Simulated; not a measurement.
The fermium ion Fm86+, configuration [Ne] 3s2 3p2. Method: Dirac Kohn-Sham, PBE, spin-unpolarised, spherical densities, finite nucleus; open shells fill j = l - 1/2 first; Fermi nuclear charge, rms radius 5.89 fm (estimated from 0.836 A^(1/3) + 0.57 fm); computed with a radial shooting solver on a logarithmic mesh with Libxc functionals.

Normalised radial functions P(r) = r R(r) (large component), r in bohr:

r            2s1/2   2p1/2    3p1/2
0.0006898   1.1898  0.2277   0.1283
0.0008561   1.3536  0.2729   0.1538
0.001063    1.5310  0.3277   0.1847
0.001308    1.7123  0.3919   0.2208
0.001624    1.9066  0.4736   0.2667
0.002015    2.0997  0.5747   0.3235
0.002501    2.2797  0.7003   0.3939
0.003079    2.4250  0.8504   0.4777
0.003821    2.5248  1.0439   0.5850
0.004743    2.5432  1.2836   0.7169
0.005886    2.4441  1.5780   0.8767
0.007306    2.1870  1.9336   1.0659
0.008995    1.7531  2.3358   1.2735
0.01116     1.0800  2.8093   1.5055
0.01385     0.1745  3.3190   1.7322
0.0172     -0.9274  3.8235   1.9143
0.02117    -2.0853  4.2433   1.9910
0.02628    -3.2320  4.5262   1.8914
0.03261    -4.1133  4.5591   1.5244
0.04047    -4.5192  4.2692   0.8284
0.04983    -4.3428  3.6747  -0.1431
0.06185    -3.6094  2.8102  -1.3355
0.07676    -2.5412  1.8632  -2.4455
0.09526    -1.4717  1.0343  -3.1283
0.1173     -0.6967  0.4765  -3.1447
0.1456     -0.2421  0.1629  -2.5168
0.1807     -0.0593  0.0397  -1.5647
0.2242     -0.0094  0.0063  -0.7258
0.2761     -0.0010  0.0007  -0.2486
0.3426     0.0000  0.0000  -0.0537
0.4252     0.0000  0.0000  -0.0069

2s1/2: eigenvalue -35845 eV, 1 radial node at r = 0.0144 bohr, <r> = 0.0490 bohr, 90 % of the charge inside 0.0780 bohr. 2p1/2: eigenvalue -35100 eV, 0 radial nodes, <r> = 0.0391 bohr, 90 % of the charge inside 0.0669 bohr. 3p1/2: eigenvalue -14141.2 eV, 1 radial node at r = 0.0485 bohr, <r> = 0.112 bohr, 90 % of the charge inside 0.170 bohr.

Run time: the run behind this took 0.05 s on one thread of Arm Neoverse V2. The host was shared with other jobs, which can slow a run.
